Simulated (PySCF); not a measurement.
Correlation energy of Po (polonium, neutral)

[Xe] 4f14 5d10 6s1 6p4 6d1, one real determinant (an excited configuration). Calculation: PySCF 2.14, in aug-cc-pVTZ-PP with one added diffuse shell each of d, f type with ECP60MDF (6s5p5d3f, 67 functions); scalar relativity through the core potential. Frozen: 5s2 5p6 5d10; 6 electrons correlated.

```json
{"level": "CCSD", "correlation energy (mhartree)": "-108.49"}
{"level": "(T)", "correlation energy (mhartree)": "-25.29"}
{"level": "CCSD(T)", "correlation energy (mhartree)": "-133.78"}
```

Diagnostics: T1 = 0.035, D1 = 0.0791, largest double amplitude 0.354.

**Question.** Is a single reference adequate?

**Answer.** Not fully. The real determinant used has ⟨L²⟩ near 8 against 12 for a pure F term, so it mixes terms. Spin-orbit coupling is strong in this species (close to jj coupling), so the high-spin LS determinant is a model state, not a physical level. The outer electron is Rydberg-like, and this basis confines it to a smaller radius and binds it less than a complete one would. T1 exceeds 0.03, a sign that the reference determinant is poor. A double-excitation amplitude exceeds 0.15, a sign of near-degeneracy.

The reference is one real determinant that mixes LS terms of this configuration.

Spin-orbit coupling is strong in this species, so the high-spin LS determinant is a model state.
